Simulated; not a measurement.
Ho4+, configuration [Xe] 4f7 5d2 (not the ground configuration).

Calculated with a radial shooting solver on a logarithmic mesh with Libxc functionals: Dirac Kohn-Sham, SOGGA, spin-unpolarised, spherical densities, finite nucleus; open shells fill j = l - 1/2 first; Fermi nuclear charge, rms radius 5.2022 fm.

Energy parts (eV):
| part | energy |
|---|---|
| total | -343347.94 |
| kinetic | 377748.24 |
| electron-nucleus | -843744.65 |
| Hartree | 129836.68 |
| exchange-correlation | -7188.21 |

Orbitals (lengths in bohr, moments of r in powers of bohr; <r^-3> diverges for s and p1/2):
orbital  occ.  eigenvalue (eV)  <r^-3>      <r>
1s1/2       2        -55472.31       -  0.02075
2s1/2       2        -9336.094       -  0.08757
2p1/2       2        -8890.788       -  0.07293
2p3/2       4        -8034.700   11580  0.08010
3s1/2       2        -2146.538       -   0.2296
3p1/2       2        -1951.411       -   0.2193
3p3/2       4        -1772.739    2505   0.2328
3d3/2       4        -1437.341   424.9   0.2055
3d5/2       6        -1398.335   373.1   0.2097
4s1/2       2        -483.6593       -   0.5157
4p1/2       2        -405.9067       -   0.5244
4p3/2       4        -364.9258   576.3   0.5542
4d3/2       4        -236.4163   84.77   0.5792
4d5/2       6        -228.8359   73.34   0.5893
4f5/2       6         -72.9112   12.51   0.6883
4f7/2       1         -71.6650   12.08   0.6953
5s1/2       2        -105.5541       -    1.189
5p1/2       2         -82.0103       -    1.295
5p3/2       4         -75.2316   94.81    1.372
5d3/2       2         -42.4926   9.231    1.749
5d5/2       0         -41.6788   7.958    1.779

The highest occupied level is 5d3/2 at -42.493 eV. The electron density at the nucleus is 8.043e+05 e/bohr^3.

Cost: the run behind this took 0.21 s of wall time on one thread (processor not recorded).
